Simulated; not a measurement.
Fr37+, 50 electrons, occupied as [Kr] 4d10 4f4.

All-electron calculation, scalar-relativistic Kohn-Sham, r2SCAN, spin-polarised, spherical densities, finite nucleus; open shells are filled with parallel spins first (spin-orbit coupling, left out, can overturn this in heavy ions); meta-GGA in the generalised Kohn-Sham scheme; Fermi nuclear charge, rms radius 5.6951 fm. Program: a radial shooting solver on a logarithmic mesh with Libxc functionals.

Energy parts (hartree):
total: -23482.0071
kinetic: 27124.2042
electron-nucleus: -56259.0528
Hartree: 6022.6675
exchange-correlation: -369.8260

Orbitals (lengths in bohr, moments of r in powers of bohr; r(max) is where P^2 peaks):
orbital,occ.,eigenvalue (hartree),<r^4>,<1/r>,<r^2>,r(max)
1s down,1,-3780.615,2.627e-07,111.3,0.0003057,0.008953
1s up,1,-3780.615,2.627e-07,111.3,0.0003057,0.008953
2s up,1,-736.3134,0.00003692,26.22,0.004599,0.05251
2s down,1,-736.3089,0.00003691,26.22,0.004599,0.05251
2p up,3,-630.7414,0.00003198,22.50,0.004007,0.04426
2p down,3,-630.7360,0.00003197,22.50,0.004006,0.04426
3s up,1,-221.7387,0.001283,9.751,0.02922,0.1480
3s down,1,-221.4407,0.001278,9.763,0.02917,0.1479
3p up,3,-191.8017,0.001465,8.690,0.03066,0.1493
3p down,3,-191.4927,0.001459,8.701,0.03060,0.1492
3d up,5,-163.6801,0.001118,8.097,0.02541,0.1220
3d down,5,-163.4436,0.001112,8.107,0.02534,0.1219
4s up,1,-89.59019,0.02227,4.444,0.1260,0.3236
4s down,1,-89.19038,0.02242,4.431,0.1264,0.3238
4p up,3,-79.12138,0.02798,4.025,0.1403,0.3399
4p down,3,-78.74897,0.02818,4.013,0.1408,0.3402
4d up,5,-68.10759,0.03108,3.716,0.1451,0.3383
4d down,5,-67.72543,0.03136,3.704,0.1457,0.3386
4f up,4,-57.00798,0.02646,3.453,0.1285,0.2859
4f down,0,-56.54651,0.02686,3.445,0.1293,0.2866

The highest occupied level is 4f up at -1551.3 eV. Summed over all electrons, <r^2> = 3.593 bohr^2, which gives a Langevin (diamagnetic) susceptibility term of -2.85 x 10^-6 cm^3/mol. The electron density at the nucleus is 4.453e+06 e/bohr^3 (large components only). Spin moment in Bohr magnetons: 4. The spin density at the nucleus is -42.0 e/bohr^3 (1s 0.1, 2s -9.8, 3s -154.2, 4s 121.9).

Run time: the run behind this took 0.18 s of wall time on one thread (processor not recorded).
